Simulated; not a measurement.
Correlation energies from several functionals, in hartree. Species: Am2+ [Rn] 5f7; C3+ [He] 2s1; Tl+ [Hg]; K17+ [He]. All-electron calculation, non-relativistic Kohn-Sham, LDA (Slater exchange, Perdew-Wang correlation), spin-polarised, spherical densities, point nucleus. Program: a radial shooting solver on a logarithmic mesh with Libxc functionals. Every spin shell is full or empty, so the densities are truly spherical. Functionals are evaluated on that one density, not self-consistently.

PW92: Am2+ -9.9570; C3+ -0.20279; Tl+ -8.3941; K17+ -0.23917
VWN5: Am2+ -9.9966; C3+ -0.20379; Tl+ -8.4282; K17+ -0.24008
Chachiyo: Am2+ -9.8470; C3+ -0.19918; Tl+ -8.3028; K17+ -0.23735
PBE: Am2+ -5.9395; C3+ -0.056259; Tl+ -4.9428; K17+ -0.048155
LYP: Am2+ -5.1174; C3+ -0.071251; Tl+ -4.3729; K17+ -0.050012
P86: Am2+ -6.6550; C3+ -0.061154; Tl+ -5.5529; K17+ -0.13716
OP (B88): Am2+ -5.0382; C3+ -0.075863; Tl+ -4.2874; K17+ -0.080526
r2SCAN: Am2+ -6.0061; C3+ -0.054795; Tl+ -4.9966; K17+ -0.044964

Cost: 4 timed runs behind this took 0.1 to 0.45 s of wall time each, on one thread (processor not recorded).
